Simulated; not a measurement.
Ideal-gas functions of FH₄NSn, SMILES `[NH2][SnH2][F]` at 500 K and 1 bar, from a frequency run at PBE0-D4/def2-TZVP.

Molar mass 155.75 g/mol, point group Cs (symmetry number 1), electronic degeneracy 1, moments of inertia 46.53, 94.721, 129.846 u Å². Harmonic wavenumbers (cm⁻¹, unscaled): 141, 186, 318, 404, 540, 604, 635, 660, 681, 835, 1564, 1970, 1983, 3590, 3694.

Use S(trans) = R[1.5 ln M + 2.5 ln T − 1.1517]; rotational temperatures θ = 24.2544 K / I; S(rot) = R[ln(√π/σ · √(T³/θAθBθC)) + 1.5]; for each mode x = 1.438777 ν̃/T, S = R[x/(eˣ − 1) − ln(1 − e⁻ˣ)] and H = RT x/(eˣ − 1); 1 cm⁻¹ = 0.0119627 kJ/mol; R = 8.31446 J/(mol·K).

Question: By hand: the entropy, in J/(mol·K).

Answer: Translation 182.6. Rotation: θ = 0.5213, 0.2561, 0.1868 K, giving 110.1. Vibration, mode by mode: 15.87, 13.61, 9.34, 7.52, 5.44, 4.69, 4.37, 4.13, 3.94, 2.78, 0.51, 0.19, 0.19, 0.00, 0.00, in all 72.6. Electronic 0.0. Sum 365.3 J/(mol·K).

Question: By hand: H − E and G − E in kJ/mol, counted from the electronic energy.

Answer: Zero-point energy ½ × 17805 × 0.0119627 = 106.5; thermal vibration 20.1; translation, rotation and pV give 4 RT = 16.6. H − E = 143.2 kJ/mol, and G − E = 143.2 − 500 × 365.3/1000 = -39.4 kJ/mol.

Vibration gives 20 % of the entropy, 15.9 J/(mol·K) of it from the mode under 150 cm⁻¹: soft modes count most, and the harmonic formula is weakest for them. The sum counts one conformer and one mirror image; others add a mixing term.

Wall times of runs on this molecule (7 atoms): PBE0-D4/def2-TZVP relaxation, 7 s; PBE0-D4/def2-TZVP vibrational analysis, 29 s. They ran on 2 threads (processor not recorded). The program was a development build.
